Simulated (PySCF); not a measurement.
C₂H₃ClN₂Si, SMILES N1[SiH](Cl)N=CC=1. Heavy atoms are numbered as in [Cl:1][SiH:2]1[N:3]=[CH:4][CH:5]=[N:6]1. Hydrogens are named by the atom that carries them.

Coordinates come from a PBE0-D3(BJ)/def2-SVP optimisation. This is a generated structure with no PubChem entry under its InChIKey; it may be hypothetical.

The numbers are results of ωB97X/def2-TZVP run with PySCF, not measurements.

Atomic charges (e), one atom of each kind:

| atom | IAO | meta-Löwdin |
|---|---|---|
| Cl1 | [?] | -0.27 |
| Si2 (SiH) | 1.19 | 1.02 |
| N3 | [?] | -0.47 |
| C4 (CH) | 0.01 | 0.03 |
| H on Si2 | [?] | -0.09 |
| H on C4 | 0.15 | 0.12 |

Question: Fill in the missing entries. (An estimate is asked for; the answer gives what the named calculation found.)

Answer: 
- Cl1, IAO: -0.30
- N3, IAO: -0.54
- H on Si2, IAO: -0.13

Computed Mayer and Wiberg (Löwdin basis) orders of the bonds:
```csv
bond,Mayer,Wiberg
Cl1–Si2,1.20,1.85
Si2–N3,1.00,1.18
N3–C4,1.95,2.32
C4–C5,0.94,1.17
Si2–N6,1.00,1.18
C5–N6,1.95,2.32
```
